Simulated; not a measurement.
Reaction (redistribution): `F[Si](Cl)(Cl)S[SiH2]Cl` + `CC[SiH2]O` → `O[SiH2][Si](F)(Cl)Cl` + `CCS[SiH2]Cl`

Program: an electronic-structure code. Geometries: PBE0-D4/def2-TZVP. ΔE: electronic, gas phase. CCSD(T)/CBS adds triple-zeta CCSD(T) − MP2 to the extrapolated MP2 energy (def2 sets, frozen cores). DFT in def2-TZVPP. One conformer a species, not always the lowest.

| level | ΔE (kJ/mol) |
| --- | --- |
| r2SCAN | 112.7 |
| HF/CBS(def2) | 108.5 |

Task: What does CCSD(T)/CBS give? (Estimate.)

Result: Computed: +113.4 kJ/mol. The listed levels differ from it by -0.7, -4.9 kJ/mol.

Largest T1 diagnostic among the species: 0.011.

In def2-TZVPP, CCSD(T) changes the Hartree–Fock value by +4.3 kJ/mol (the triples alone add +0.4 kJ/mol) and MP2 changes it by +14.7 kJ/mol. The D4 term adds +6.2 kJ/mol with B3LYP and +3.2 kJ/mol with PBE0; it sums over pairs of atoms, weighted by their polarisabilities, and B3LYP, whose exchange is more repulsive, gets the larger term.

B3LYP here is the variant with VWN-RPA as its local correlation; programs differ in this.

CCSD(T)/CBS has its own doubt, a few kJ/mol and more with outer-core shells, so smaller differences from it don't rank the levels.

Wall times of runs on species here: CCSD(T)/def2-TZVPP single point (4 runs), 6.5 s to 4.1 min each. They ran on 2 to 4 threads of various AMD EPYC, Arm Neoverse and Intel Xeon processors, plus one NVIDIA H100 GPU for one of the runs. Shared hosts and GPUs; development build.
